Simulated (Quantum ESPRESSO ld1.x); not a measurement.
Results of a calculation; reference values are marked as such.
U4+, configuration [Rn] 5f2. Level of theory: Dirac Kohn-Sham, PBEsol, spin-unpolarised, spherical densities, point nucleus; open shells are shared between the two j in proportion to 2j + 1 (ld1.x of Quantum ESPRESSO 7.5).

Normalised radial functions P(r) = r R(r) (large component), r in bohr:

```
   r/bohr * 6p1/2 (the largest magnitude, 0.898, reaches the edge; | marks zero)
 0.001166                             *
 0.001826                             |*
 0.002881                             |*
 0.004545                             |*
  0.00717                             | *
  0.01122                             |   *
  0.01771                             |    *
  0.02794                             |    *
  0.04408                             | *
  0.06899                         *   |
   0.1089                      *      |
   0.1717                             |  *
    0.271                             |         *
   0.4275                    *        |
   0.6691                 *           |
    1.056                             |                 *
    1.666                             |                          *
    2.628                             |         *
    4.113                             |*
     6.49                             *
```

6p1/2: eigenvalue -65.514 eV, 4 radial nodes at r = 0.0523, 0.155, 0.360, 0.817 bohr, <r> = 1.59 bohr, 90 % of the charge inside 2.26 bohr.

Time and hardware: the calculation behind this took 1.1 s of wall time on one thread (processor not recorded).
